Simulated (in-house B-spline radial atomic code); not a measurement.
Ionising Rn XI (Rn10+) with different functionals

Computed with an all-electron radial atomic-structure program (B-spline basis): scalar-relativistic (spin-free X2C) Hamiltonian, Fermi nucleus of rms radius 5.6915 fm, spin-polarised at highest spin, spherical fractional occupations for the functionals, the average over the highest-spin determinants for Hartree-Fock. The ionisation energy is the difference of two self-consistent energies, [Xe] 4f14 5d8 → [Xe] 4f14 5d7, without Breit or QED terms; ε is the level of the shell that loses the electron (its least bound occupied spin orbital). There is no spin-orbit coupling in this Hamiltonian.

Hybrids are left out here: with spherical fractional occupations of an open shell their exact exchange keeps a self-interaction that integer-occupation calculations don't have.

| method | rung | ΔSCF (eV) | -ε(5d) (eV) |
| --- | --- | --- | --- |
| Hartree-Fock | Hartree-Fock | 196.48 | 197.49 |
| LDA VWN5 | LDA | 198.32 | 187.72 |
| LDA PW92 | LDA | 198.31 | 187.71 |
| LDA exchange-only | LDA | 196.04 | 185.51 |
| PBE | GGA | 197.90 | 187.36 |
| PBEsol | GGA | 197.94 | 187.39 |
| BLYP | GGA | ? | ? |
| RPBE | GGA | 197.83 | 187.30 |
| PW91 | GGA | ? | ? |
| BP86 | GGA | 198.03 | 187.47 |
| AM05 | GGA | 198.04 | 187.48 |
| OLYP | GGA | 198.46 | 187.93 |
| TPSS | meta-GGA | 197.86 | 187.36 |
| SCAN | meta-GGA | 198.04 | 187.64 |
| r2SCAN | meta-GGA | 198.07 | 187.67 |
| revTPSS | meta-GGA | 197.91 | 187.40 |

(1) What does BLYP give?

(2) What does PW91 give?

(3) How do they compare with the NIST value?

Answers

(1) ΔSCF 197.64 eV, and -ε(5d) = 187.09 eV.

(2) ΔSCF 198.02 eV, and -ε(5d) = 187.47 eV.

(3) NIST lists 195 eV ± 2.4 (tabulated theory, ground level to ground level). Errors run from +1.04 to +3.46 eV; all lie within about twice that uncertainty, so the table can't rank the methods. Hartree-Fock also lacks correlation.

Timing: 16 timed runs behind this needed 0.27 to 0.5 s of wall time each (median 0.29 s), on one thread (processor not recorded).
